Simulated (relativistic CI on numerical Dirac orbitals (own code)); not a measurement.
Slater and spin-orbit integrals, Pa16+

Calculated at this level of theory: Dirac-Coulomb-Breit CI, orbitals from a KLI potential per configuration, a model potential for QED, unscaled Slater integrals (own radial code, finite nucleus).

Slater integrals F^k, G^k are unscaled and averaged over j, outside the closed core [Kr] 4d10; ζ comes from projecting the Hamiltonian with its Breit term on Σ l·s of the shell.

- 4f14 5s2 5p6 5d7: F^2(5d,5d) = 125540, F^4(5d,5d) = 86357, ζ(5d) = 27383 cm⁻¹; <r>(5d) = 0.8392, <r^2>(5d) = 0.7914 (bohr units).
- 4f14 5s2 5p6 5d6 5f: F^2(5d,5d) = 125730, F^4(5d,5d) = 86487, ζ(5d) = 27624, F^2(5d,5f) = 109700, F^4(5d,5f) = 73722, G^1(5d,5f) = 134600, G^3(5d,5f) = 85284, G^5(5d,5f) = 61782, ζ(5f) = 3169.7 cm⁻¹; <r>(5d) = 0.8375, <r^2>(5d) = 0.7884, <r>(5f) = 0.9989, <r^2>(5f) = 1.131 (bohr units).
- 4f14 5s2 5p5 5d8: ζ(5p) = 287090, F^2(5d,5d) = 125690, F^4(5d,5d) = 86454, F^2(5p,5d) = 130980, G^1(5p,5d) = 161990, G^3(5p,5d) = 103090, ζ(5d) = 27601 cm⁻¹; <r>(5p) = 0.7385, <r^2>(5p) = 0.6107, <r>(5d) = 0.838, <r^2>(5d) = 0.7892 (bohr units).

Give the Racah parameters of the d shell in 4f14 5s2 5p6 5d7.

B = F²/49 − 5F⁴/441 = 1583 cm⁻¹ and C = 35F⁴/441 = 6854 cm⁻¹.

In this model ζ of a weakly bound d, f or g electron outside closed shells comes out too small, for d by up to a factor of two or three and at times with the wrong sign; that of an outer p electron is too small as well.

Averages of the first 10 configurations, taken without configuration mixing, which lowers the lowest level and can move excited configurations by several eV; other configurations of the list can lie among them:

| Configuration | Parity | States | Average energy above the lowest level (eV) |
| --- | --- | --- | --- |
| 4f14 5s2 5p6 5d7 | even | 120 | 13.0 |
| 4f14 5s2 5p6 5d6 5f | odd | 2940 | 126.3 |
| 4f14 5s2 5p5 5d8 | odd | 270 | 136.2 |
| 4f14 5s2 5p6 5d6 6s | even | 420 | 100.3 |
| 4f14 5s2 5p4 5d9 | even | 150 | 261.4 |
| 4f14 5s2 5p6 5d6 5g | even | 3780 | 216.4 |
| 4f14 5s2 5p6 5d6 6p | odd | 1260 | 136.5 |
| 4f14 5s2 5p6 5d5 6s2 | even | 252 | 190.8 |
| 4f14 5s 5p6 5d8 | even | 90 | 238.1 |
| 4f14 5s2 5p6 5d5 5f 6s | odd | 7056 | 215.1 |

The calculation behind this took 2.7 s of wall time on one thread (processor not recorded).
